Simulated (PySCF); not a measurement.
Donors bound to B(Cl)3. All species are isolated molecules in the gas phase. One relaxed conformer stands for each flexible species; it need not be the lowest. Strings in code marks are SMILES.

All values below come from PBE-D3(BJ)/def2-TZVP // B3LYP-D3(BJ)/def2-SVP (PySCF). All candidates: neutral, multiplicity 1. Delta-SCF ions had no search for a lower state. Excitations are Tamm–Dancoff values on a coarser integration grid. The basis has no diffuse functions, so Rydberg states are missing or too high.

```
Quantity                                   Value
--------------------------------------  --------
LUMO                                    -0.24 eV
vertical ionisation energy (Delta-SCF)   9.29 eV
S1 excitation (TDA)                      6.23 eV
```

Which member has these values?
A) [B(Cl)3(N(CH3)3)]
B) [B(Cl)3(CH3OH)]
C) [B(Cl)3(H2O)]
D) [B(Cl)3(O(CH3)2)]

A, [B(Cl)3(N(CH3)3)]. The others give [B(Cl)3(CH3OH)]: -1.10 eV, 9.69 eV, 5.66 eV; [B(Cl)3(H2O)]: -1.37 eV, 9.98 eV, 5.60 eV; [B(Cl)3(O(CH3)2)]: -0.45 eV, 9.55 eV, 6.22 eV
